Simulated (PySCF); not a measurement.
Orbital gap (eV) of eight silicon and germanium compounds: PBE beside M06-2X, computed with PySCF for isolated molecules in the bases named; differences from unrounded values. The eight are the first of their class met in an unordered collection, after screening for sound electronic states; none was chosen by its value. Each molecule has one DFT geometry for both levels.

```json
[
 {"molecule": "F4H2SSi2, SMILES F[SiH2]S[Si](F)(F)F", "basis": "def2-TZVP", "M06-2X": "10.17", "PBE": "?", "difference": "?"},
 {"molecule": "CH8N2Si3, SMILES N[Si@@H]1N=C([SiH3])[SiH2]1", "basis": "def2-TZVP", "M06-2X": "7.01", "PBE": "2.58", "difference": "-4.43"},
 {"molecule": "CH₆ClGeN, SMILES [CH3][Ge@H]([NH2])[Cl]", "basis": "def2-TZVP", "M06-2X": "10.50", "PBE": "5.92", "difference": "-4.59"},
 {"molecule": "Si(H)(F)(Br)(OMe) (CH4BrFOSi), SMILES CO[SiH](F)Br", "basis": "def2-TZVP", "M06-2X": "11.31", "PBE": "?", "difference": "?"},
 {"molecule": "C₃H₅NSi₂, SMILES N1[SiH2][SiH2]C=1C#C", "basis": "def2-TZVP", "M06-2X": "7.35", "PBE": "2.80", "difference": "-4.55"},
 {"molecule": "1,3-oxasiletane-2,4-dione (C2H2O3Si), SMILES O1C(=O)[SiH2]C1=O", "basis": "def2-TZVP", "M06-2X": "8.57", "PBE": "?", "difference": "?"},
 {"molecule": "CH8N2Si2, SMILES N[Si@H]1NC[SiH2]1", "basis": "def2-TZVP", "M06-2X": "8.72", "PBE": "4.79", "difference": "-3.93"},
 {"molecule": "C4H10OSi, SMILES OC[C@H](C=C)[SiH3]", "basis": "def2-TZVP", "M06-2X": "9.07", "PBE": "4.99", "difference": "-4.08"}
]
```

### Question
Some entries are withheld; supply them. (The exact figures need the calculation; the answer reports its results.)

### Answer

- Si(H)(F)(Br)(OMe) (CH4BrFOSi), SMILES CO[SiH](F)Br, PBE: 6.80
- Si(H)(F)(Br)(OMe) (CH4BrFOSi), SMILES CO[SiH](F)Br, difference: -4.51
- 1,3-oxasiletane-2,4-dione (C2H2O3Si), SMILES O1C(=O)[SiH2]C1=O, PBE: 3.67
- 1,3-oxasiletane-2,4-dione (C2H2O3Si), SMILES O1C(=O)[SiH2]C1=O, difference: -4.89
- F4H2SSi2, SMILES F[SiH2]S[Si](F)(F)F, PBE: 6.00
- F4H2SSi2, SMILES F[SiH2]S[Si](F)(F)F, difference: -4.17

PBE lies below M06-2X in 8 and above it in 0 of the eight; the mean signed difference is -4.39 and the largest -4.89 eV.
